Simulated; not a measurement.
Stretching the Zn1–Br3 bond in BrHZn (SMILES [ZnH][Br]) (multiplicity 1 held, fragments rigid). Energies count from the point at 2.258 Å.
Geometry at that point (charge 0, multiplicity 1):
```xyz
3

Zn     0.00000     0.00000    -1.17427
H      0.00000     0.00000    -2.69788
Br     0.00000     0.00000     1.08360
```

Restricted levels (R-, RO-) in cc, def2 and unpolarised 6-31G sets keep to the state of the molecule at rest. Unrestricted levels (U-) break spin symmetry where that is lower. Active spaces are followed from a long bond inwards. Levels need not reach the same state.

Cores are frozen in the correlated methods. Filled d and f shells under p-block atoms count as core.

The values were computed with an electronic-structure code (Gaussian orbitals). Each number belongs to the level named beside it.

```csv
level,energy at R = 7.225 Å (kJ/mol)
U-HF/def2-TZVPP,320.3
U-r2SCAN/def2-TZVPP,397.7
R-B3LYP/def2-TZVPP,444.0
R-MP2/def2-TZVPP,539.2
U-MP2/def2-TZVPP,420.4
R-CCSD(T)/def2-TZVPP,-103.2
"CASSCF(6,4)/def2-TZVPP",___
"FIC-NEVPT4(SD) on CASSCF(6,4)/def2-TZVPP",408.3
"FIC-MRCISD+Q on CASSCF(6,4)/def2-TZVPP",405.9
```

At this distance restricted CCSD(T) has turned over: its −103.2 kJ/mol is a failure of the method on a closed-shell reference, not the energy of the broken bond.

### Question
Complete the blanks.

### Answer

- CASSCF(6,4)/def2-TZVPP, energy at R = 7.225 Å (kJ/mol): 361.8

Doubts at one or more of the structures used: a spin-contaminated determinant (U-HF/def2-TZVPP, U-r2SCAN/def2-TZVPP, U-MP2/def2-TZVPP); a restricted determinant that unrestricted orbitals would lower (R-B3LYP/def2-TZVPP, R-MP2/def2-TZVPP, R-CCSD(T)/def2-TZVPP); other coupled-cluster roots lie near (R-CCSD(T)/def2-TZVPP); T1 above 0.05 (R-CCSD(T)/def2-TZVPP); active orbitals that take no part (CASSCF(6,4)/def2-TZVPP, FIC-NEVPT4(SD) on CASSCF(6,4)/def2-TZVPP, FIC-MRCISD+Q on CASSCF(6,4)/def2-TZVPP).

The program is a quantum-chemistry and plane-wave code.
